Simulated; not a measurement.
Reactions of CH₇AlBFGe (`C[B]([GeH3])[AlH][F]`).

Program: an electronic-structure code. Geometries: PBE0-D4/def2-TZVP. ΔE: electronic, gas phase. CCSD(T)/CBS is the MP2 limit (def2-TZVPP, def2-QZVPP) plus CCSD(T) − MP2 in def2-TZVPP, frozen cores. This one scheme is used for every species. For Ge outer-core shells are correlated without core-valence functions, which leaves a few kJ/mol of doubt a bond. Scalar relativity is left out up to krypton. Each species was taken in one conformer, which may not be the lowest.

(1) Order these by ΔE at CCSD(T)/CBS, lowest first. (An estimate is asked.)
A. `C[B]([GeH3])[AlH][F]` + `OCS` → `OC[S][GeH3]` + `C[BH][AlH][F]`
B. `C[B]([GeH3])[AlH][F]` + `NC=O` → `O=C[NH][GeH3]` + `C[BH][AlH][F]`
C. `C[B]([GeH3])[AlH][F]` + `N=C(N)Cl` → `C[B](Cl)[GeH3]` + `N=[C](N)[AlH][F]`
D. `C[B]([GeH3])[AlH][F]` + `N=C=O` → `O=C=[N][GeH3]` + `C[BH][AlH][F]`
E. `C[B]([GeH3])[AlH][F]` + `[F][GeH3]` → `[F][AlH][GeH3]` + `C[B](F)[GeH3]`
F. `C[B]([GeH3])[AlH][F]` + `O[SiH3]` → `[F][AlH][O][SiH3]` + `C[BH][GeH3]`
G. `C[B]([GeH3])[AlH][F]` + `BNC=C` → `B[N]([GeH3])C=C` + `C[BH][AlH][F]`

Largest T1 diagnostic: 0.018, for `N=C=O`.

Results:

(1) F (-191.3 kJ/mol), C (-160.1 kJ/mol), E (-146.6 kJ/mol), A (-46.5 kJ/mol), D (-37.7 kJ/mol), B (-13.6 kJ/mol), G (+2.4 kJ/mol).

Wall-clock times of runs on species here: PBE0-D4/def2-TZVP vibrational analysis (17 runs), 7 s to 4.2 min each. They ran on 2 to 4 threads of various AMD EPYC, Arm Neoverse and Intel Xeon processors (where recorded). Some shared hosts; development build.
